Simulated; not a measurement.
Reactions of C4H9N (`CC(C)=CN`).

Computed with an electronic-structure code on PBE0-D4/def2-TZVP structures; ΔE is electronic, products minus reactants. CCSD(T)/CBS is the MP2 limit (def2-TZVPP, def2-QZVPP) plus CCSD(T) − MP2 in def2-TZVPP, frozen cores. This one scheme is used for every species, atoms too. Double bonds are as drawn, so ΔE can hold a change between cis and trans. Functionals use def2-TZVPP. Open shells (•) are unrestricted, without spin–orbit coupling. Spin–orbit coupling would lower the free atoms: a little for C. Each species was taken in one conformer, which may not be the lowest.

```csv
reaction,CCSD(T)/CBS(def2) (eV)
`CC(C)=CN` + `O[SiH2]S` → `CS[SiH2]O` + `C/C=C/N`,0.23
`CC(C)=CN` → `C1CCNC1`,-0.11
`CC(C)=CN` + H₂ → isobutene + NH₃,-0.80
`CC(C)=CN` → 4 C• + 9 H• + N•,?
`CC(C)=CN` + H₂S → `C/C(S)=C/N` + CH₄,-0.11
`CC(C)=CN` → `C/C=C/N` + `[CH2]` (triplet),4.61
`CC(C)=CN` + `NBS` → `CNBS` + `C/C=C/N`,0.44
`CC(C)=CN` + `CCCS` → `CCCSC` + `C/C=C/N`,?
`CC(C)=CN` + H–F → `C/C(F)=C/N` + CH₄,?
`CC(C)=CN` → `NC1CCC1`,0.39
```

**Question.** Fill in the missing values. (Best estimate.)

**Answer.** The program gave: `CC(C)=CN` → 4 C• + 9 H• + N•: +57.57 eV; `CC(C)=CN` + `CCCS` → `CCCSC` + `C/C=C/N`: +0.14 eV; `CC(C)=CN` + H–F → `C/C(F)=C/N` + CH₄: +0.31 eV.

Largest T1 diagnostic: 0.012, for `NBS`.

Wall times of runs on species here (2 to 15 atoms): PBE0-D4/def2-TZVPP single point (19 runs), 0.05 to 4.9 s each on 2 to 4 threads, plus one NVIDIA H100 GPU for one of the runs; PBE0-D4/def2-TZVP vibrational analysis (14 runs), 0.15 s to 6.2 min each on 2 to 4 threads. They ran on various AMD EPYC, Arm Neoverse and Intel Xeon processors (where recorded). Some hosts and some GPUs were shared, and the program was a development build.
